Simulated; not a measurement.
All-electron atom: Np11+ in [Hg] 6p2 (the NIST ground configuration). Method: Dirac Kohn-Sham, exchange-only PBE, spin-unpolarised, spherical densities, finite nucleus; open shells fill j = l - 1/2 first; Fermi nuclear charge, rms radius 5.7436 fm; computed with a radial shooting solver on a logarithmic mesh with Libxc functionals.

X-ray form factor f0, the Fourier transform of the density (f0(0) = 82):

sin(theta)/lambda (1/angstrom),f0 (electrons)
0.05,81.541
0.1,80.205
0.15,78.109
0.2,75.420
0.25,72.330
0.3,69.025
0.4,62.367
0.5,56.245
0.6,50.914
0.8,42.397
1,35.946
1.25,29.702
1.5,24.773
2,18.036

Time and hardware: the calculation behind this took 0.16 s on one thread (processor not recorded).
